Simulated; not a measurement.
All-electron atom: C+ in [He] 2s2 3s1 (not the ground configuration). Method: scalar-relativistic Kohn-Sham, BLYP, spin-polarised, spherical densities, point nucleus; open shells are filled with parallel spins first; computed with a radial shooting solver on a logarithmic mesh with Libxc functionals.

Local quantities along the radius. ELF = 1/(1 + alpha^2) is the electron localisation function; alpha = (tau - tau_W)/tau_unif compares the Pauli kinetic energy density with that of the uniform gas (summed over spins); -r V(r) is the screened charge that the Kohn-Sham potential of spin up presents (atomic units); 4 pi r^2 rho is in e/bohr; s = |grad rho|/(2 (3 pi^2)^(1/3) rho^(4/3)) is the reduced gradient. tau is taken from the large components.

r (bohr)	ELF	alpha	-r V(r)	4 pi r^2 rho	s
0.01692	1.000	7.079e-06	5.889	0.3871	0.4135
0.01892	1.000	9.067e-06	5.870	0.4726	0.4163
0.02133	1.000	0.00001187	5.848	0.5835	0.4198
0.02386	1.000	0.00001534	5.825	0.7079	0.4237
0.0269	1.000	0.00002028	5.797	0.8674	0.4283
0.03033	1.000	0.00002697	5.766	1.058	0.4338
0.03393	1.000	0.00003541	5.733	1.267	0.4396
0.03825	1.000	0.00004774	5.693	1.529	0.4467
0.04279	1.000	0.00006355	5.652	1.811	0.4543
0.04824	1.000	0.00008710	5.602	2.156	0.4637
0.05439	1.000	0.0001206	5.547	2.545	0.4745
0.06084	1.000	0.0001651	5.489	2.947	0.4862
0.0686	1.000	0.0002339	5.422	3.414	0.5005
0.07673	1.000	0.0003280	5.352	3.876	0.5160
0.08651	1.000	0.0004784	5.271	4.384	0.5353
0.09754	1.000	0.0007105	5.182	4.888	0.5580
0.1091	1.000	0.001046	5.092	5.330	0.5827
0.123	1.000	0.001620	4.990	5.746	0.6139
0.1376	1.000	0.002491	4.888	6.051	0.6485
0.1551	1.000	0.004062	4.773	6.256	0.6928
0.1749	1.000	0.006842	4.653	6.304	0.7463
0.1956	1.000	0.01150	4.537	6.187	0.8068
0.2206	1.000	0.02089	4.408	5.878	0.8861
0.2467	0.999	0.03799	4.285	5.425	0.9768
0.2782	0.994	0.07574	4.149	4.791	1.096
0.3136	0.975	0.1594	4.011	4.053	1.242
0.3508	0.899	0.3345	3.878	3.329	1.403
0.3955	0.629	0.7678	3.735	2.588	1.584
0.446	0.246	1.749	3.594	1.955	1.722
0.4988	0.079	3.417	3.467	1.513	1.700
0.5624	0.034	5.312	3.328	1.228	1.385
0.6291	0.034	5.291	3.168	1.136	0.8896
0.7093	0.085	3.283	3.027	1.193	0.4659
0.7997	0.322	1.451	2.968	1.349	0.3233
0.8945	0.743	0.5882	2.893	1.516	0.3696
1.009	0.953	0.2215	2.776	1.645	0.5028
1.128	0.989	0.1070	2.652	1.669	0.6596
1.272	0.992	0.09117	2.513	1.570	0.8525
1.434	0.975	0.1605	2.374	1.357	1.077
1.604	0.882	0.3650	2.248	1.096	1.319
1.808	0.519	0.9617	2.128	0.8075	1.596
2.023	0.165	2.252	2.031	0.5795	1.790
2.281	0.055	4.131	1.908	0.4123	1.720
2.572	0.060	3.970	1.744	0.3311	1.218
2.876	0.197	2.021	1.805	0.3166	0.7187
3.243	0.671	0.6999	1.858	0.3301	0.6034
3.627	0.942	0.2489	1.802	0.3342	0.7817
4.09	0.993	0.08620	1.722	0.3077	1.113
4.611	0.999	0.03169	1.641	0.2491	1.556
5.158	1.000	0.01302	1.563	0.1800	2.112
5.815	1.000	0.005170	1.483	0.1097	2.960
6.505	1.000	0.002212	1.415	0.05979	4.153
7.334	1.000	0.0008874	1.351	0.02645	6.195
8.269	1.000	0.0003492	1.295	0.009728	9.706
9.249	1.000	0.0001419	1.249	0.003189	15.55
10.43	1.000	0.00005164	1.205	0.0007794	27.52
11.66	1.000	0.00001903	1.169	0.0001679	50.20

On this mesh the ELF has minima near r = 0.56, 2.3 bohr, which separate the shells, and maxima near 1.3 (0.99).

Self-consistent cycle (total energy in hartree, residual of the potential): 1: -36.899947, 4e-01; 2: -36.903924, 3e-01; 3: -36.907422, 8e-03; 4: -36.907433, 1e-03; 5: -36.907434, 2e-04; 6: -36.907434, 7e-05; 7: -36.907434, 6e-06; 8: -36.907434, 7e-07; 9: -36.907434, 2e-07; 10: -36.907434, 1e-07; 11: -36.907434, 7e-09; 12: -36.907434, 5e-10.

Time and hardware: the calculation behind this needed 0.1 s (wall time) on one thread (processor not recorded).
